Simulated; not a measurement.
The antimony ion Sb4+, configuration [Kr] 4d10 5s1.

All-electron calculation, Dirac Kohn-Sham, BLYP, spin-unpolarised, spherical densities, point nucleus. Program: a radial shooting solver on a logarithmic mesh with Libxc functionals.

Energy parts (hartree):
total: -6480.72030
kinetic: 6839.34495
electron-nucleus: -15662.24467
Hartree: 2512.25037
exchange-correlation: -170.07095

Orbitals (lengths in bohr, moments of r in powers of bohr):
| orbital | occ. | eigenvalue (hartree) | <r^4> |
|---|---|---|---|
| 1s1/2 | 2 | -1114.734 | 3.124e-06 |
| 2s1/2 | 2 | -170.9218 | 0.0005385 |
| 2p1/2 | 2 | -160.0195 | 0.0003460 |
| 2p3/2 | 4 | -150.7601 | 0.0004094 |
| 3s1/2 | 2 | -34.77281 | 0.02380 |
| 3p1/2 | 2 | -30.31622 | 0.02295 |
| 3p3/2 | 4 | -28.60794 | 0.02617 |
| 3d3/2 | 4 | -20.73452 | 0.02198 |
| 3d5/2 | 6 | -20.37942 | 0.02291 |
| 4s1/2 | 2 | -7.02949 | 0.7374 |
| 4p1/2 | 2 | -5.52036 | 0.9511 |
| 4p3/2 | 4 | -5.20234 | 1.091 |
| 4d3/2 | 4 | -2.80816 | 2.426 |
| 4d5/2 | 6 | -2.76122 | 2.543 |
| 5s1/2 | 1 | -1.83671 | 26.28 |

The highest occupied level is 5s1/2 at -49.979 eV. The density falls to 0.001 e/bohr^3 at r = 3.14 bohr. Summed over all electrons, <r^2> = 24.89 bohr^2, which gives a Langevin (diamagnetic) susceptibility term of -19.7 x 10^-6 cm^3/mol.

Time and hardware: the calculation behind this needed 0.12 s of wall time on one thread (processor not recorded).
